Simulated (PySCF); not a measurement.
A mixed set of molecules. Method used: TDDFT B3LYP/def2-SVPD, vertical, gas phase, core orbitals frozen in the response in PySCF. Geometries: PBE0-D3(BJ)/def2-SVP; one conformer of each isolated species. Triplets are in the Tamm–Dancoff approximation. Relativistic effects are left out although some hold elements past zinc.

Question: Rank by computed HOMO energy, lowest first.
A. `CCO[SiH]1CC=CC1`
B. `[SiH3][CH2][GeH]1[CH2]C[CH2]1`
C. `FC(F)(F)P(CP)C1CC1`
D. `F[C@@H](C)CC(=[Se])C`

Answer: B (-7.36 eV), C (-7.23 eV), A (-6.85 eV), D (-5.89 eV).

```json
{"SMILES": "[SiH3][CH2][GeH]1[CH2]C[CH2]1", "HOMO (eV)": "-7.36", "gap (eV)": "7.49", "α (au)": "107.5", "LUMO (eV)": "0.12", "T1 (eV)": "6.12", "S1 mainly": "H→L (33%)"}
{"SMILES": "FC(F)(F)P(CP)C1CC1", "HOMO (eV)": "-7.23", "gap (eV)": "6.97", "α (au)": "112.5", "LUMO (eV)": "-0.26", "T1 (eV)": "5.31", "S1 mainly": "H→L (80%)"}
{"SMILES": "CCO[SiH]1CC=CC1", "HOMO (eV)": "-6.85", "gap (eV)": "7.07", "α (au)": "99.6", "LUMO (eV)": "0.22", "T1 (eV)": "4.33", "S1 mainly": "H→L+1 (60%)"}
{"SMILES": "CC(=[Se])C[C@H](C)F", "HOMO (eV)": "-5.89", "gap (eV)": "3.39", "α (au)": "94.6", "LUMO (eV)": "-2.50", "T1 (eV)": "–", "S1 mainly": "H→L (100%)"}
```

H and L stand for HOMO and LUMO; a dash means that no computed state gives the value.

- `[SiH3][CH2][GeH]1[CH2]C[CH2]1`: Löwdin shares by element: HOMO carbon 54% or more, germanium 18% (atoms not listed hold the other 28%); LUMO silicon 26%, germanium 15%, carbon 9% or more, hydrogen 8% or more (atoms not listed hold the other 43%).
- `FC(F)(F)P(CP)C1CC1`: Löwdin shares by element: HOMO phosphorus 62%, carbon 14% or more, hydrogen 6% or more (atoms not listed hold the other 18%); LUMO phosphorus 45%, carbon 13% or more, hydrogen 9% or more (atoms not listed hold the other 34%).
- `CCO[SiH]1CC=CC1`: Löwdin shares by element: HOMO carbon 84% or more (atoms not listed hold the other 16%); LUMO carbon 78% or more (atoms not listed hold the other 22%).
- `CC(=[Se])C[C@H](C)F`: Löwdin shares by element: HOMO selenium 78%, carbon 11% or more; LUMO carbon 49% or more, selenium 40%.

Without π bonds the low states are Rydberg-like; a valence basis with one diffuse set may place them up to an eV too high.

Timing: 4 timed runs behind this (TDDFT B3LYP/def2-SVPD; inputs of 16 to 20 atoms) took 61 s to 9.5 min of wall time each, on one thread of various Arm Neoverse and Intel Xeon processors. The hosts were shared, so the times are rough.
